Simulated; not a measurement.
The numbers below are computed, except where a source is named.
Spin polarisation of the 5f10 shell in the californium ion Cf+. Start: [Rn] 5f(up 5, down 5) 7s(up 0.5, down 0.5); electrons of 5f are moved from spin down to spin up, other shells keep equal spins. Level of theory: scalar-relativistic Kohn-Sham, PBEsol, spin-polarised, spherical densities, finite nucleus; Fermi nuclear charge, rms radius of each element as measured or else 0.836 A^(1/3) + 0.57 fm (a radial shooting solver on a logarithmic mesh with Libxc functionals).

| moment (Bohr magnetons) | E - E(0) (eV) | e(5f up) (eV) | e(5f down) (eV) | 7s down minus up (eV) | 6p down minus up (eV) |
|---|---|---|---|---|---|
| 0 | 0.000 | -10.745 | -10.745 | 0.000 | 0.000 |
| 1 | -0.136 | -11.008 | -10.464 | 0.063 | 0.366 |
| 2 | -0.545 | -11.253 | -10.164 | 0.127 | 0.732 |
| 3 | -1.226 | -11.480 | -9.845 | 0.191 | 1.100 |
| 4 | -2.180 | -11.688 | -9.507 | 0.256 | 1.470 |

At moment 4 the spin-polarisation energy is -2.180 eV and the 5f exchange splitting 2.181 eV, that is 0.545 eV per Bohr magneton; E = -I m^2/4 would give I = 0.545 eV.

Timing: 5 timed runs behind this took 0.45 to 0.54 s of wall time each (median 0.47 s), on one thread (processor not recorded).
